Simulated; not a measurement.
Species: the krypton ion Kr8+. Configuration: [Ne] 3s2 3p5 3d10 4s1 (not the ground configuration). All-electron calculation, scalar-relativistic Kohn-Sham, BLYP, spin-polarised, spherical densities, finite nucleus; open shells are filled with parallel spins first; Fermi nuclear charge, rms radius 4.1884 fm. Program: a radial shooting solver on a logarithmic mesh with Libxc functionals.

X-ray form factor f0, the Fourier transform of the density (f0(0) = 28):

sin(theta)/lambda (1/angstrom)  f0 (electrons)
0.05                                    27.858
0.1                                     27.443
0.15                                    26.780
0.2                                     25.911
0.25                                    24.883
0.3                                     23.741
0.4                                     21.289
0.5                                     18.819
0.6                                     16.491
0.8                                     12.568
1                                        9.768
1.25                                     7.617
1.5                                      6.407
2                                        5.024

The calculation behind this took 0.16 s of wall time on one thread (processor not recorded).
